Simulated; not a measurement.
Task: The mean radii <r> (bohr) of the occupied orbitals of an atom or ion are listed with their occupations. Method: Dirac Kohn-Sham, SOGGA, spin-unpolarised, spherical densities, finite nucleus; Fermi nuclear charge, rms radius of each element as measured or else 0.836 A^(1/3) + 0.57 fm; computed with a radial shooting solver on a logarithmic mesh with Libxc functionals.

| orbital | occ. | <r> |
|---|---|---|
| 1s1/2 | 2 | 0.01505 |
| 2s1/2 | 2 | 0.06255 |
| 2p1/2 | 2 | 0.05103 |
| 2p3/2 | 4 | 0.06046 |
| 3s1/2 | 2 | 0.1626 |
| 3p1/2 | 2 | 0.1533 |
| 3p3/2 | 4 | 0.1704 |
| 3d3/2 | 4 | 0.1475 |
| 3d5/2 | 6 | 0.1526 |
| 4s1/2 | 2 | 0.3566 |
| 4p1/2 | 2 | 0.3564 |
| 4p3/2 | 4 | 0.3916 |
| 4d3/2 | 4 | 0.3924 |
| 4d5/2 | 6 | 0.4035 |
| 4f5/2 | 6 | 0.4044 |
| 4f7/2 | 8 | 0.4102 |
| 5s1/2 | 2 | 0.7697 |
| 5p1/2 | 2 | 0.8112 |
| 5p3/2 | 4 | 0.8954 |
| 5d3/2 | 4 | 1.055 |
| 5d5/2 | 6 | 1.090 |
| 6s1/2 | 2 | 1.813 |
| 6p1/2 | 2 | 2.079 |
| 6p3/2 | 2 | 2.322 |

Name the element and its charge. Open shells, if any, fill j = l - 1/2 first.

Result: Z = 86, radon, charge +2: Rn2+ in [Hg] 6p4. The 1s radius gives Z: for a bare nucleus <r> = (2 gamma + 1)/(2Z) with gamma = sqrt(1 - (Z/c)^2), 0.01487 bohr for Z = 86, and screening makes it slightly larger (0.01505 here). The occupations add up to 84, and the charge is Z minus that.

Time and hardware: the run behind this took 0.23 s of wall time on one thread (processor not recorded).
